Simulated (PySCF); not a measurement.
Input for PySCF:
```python
from pyscf import gto, scf, dft

mol = gto.M(
    atom='''
Cl   -1.221671    1.772237    0.108305
C    -0.251780    0.365249    0.022321
C    -0.858377   -0.890493   -0.030481
C    -0.087569   -2.070234   -0.101888
C     1.186773   -1.721612   -0.105211
C     1.967008   -0.656206   -0.064731
C     1.138642    0.483922    0.005635
H    -1.934188   -1.003036   -0.018605
H    -0.534896   -3.049297   -0.143472
H     3.041946   -0.587596   -0.078785
H     1.627361    1.448141    0.045806
''',
    basis='6-31g**',
    charge=1,
    spin=0,
    verbose=4,
)

mf = dft.RKS(mol)
mf.xc = 'pbe'
mf = mf.density_fit(auxbasis='def2-universal-jkfit')
mf.kernel()
mf.analyze()
```

Estimate the HOMO energy that DF-PBE/6-31G** (PySCF) returns for this input.

-11.45 eV

Give the number of basis functions at the level DF-PBE/6-31G**.

122

Predict the nuclear repulsion energy from DF-PBE/6-31G**.

308.8019 Eh

Predict the total energy from DF-PBE/6-31G**.

-690.3471 Eh

Predict the HOMO-LUMO gap from DF-PBE/6-31G**.

0.57 eV

Roughly what does it cost on one core?

roughly 12 core-seconds.
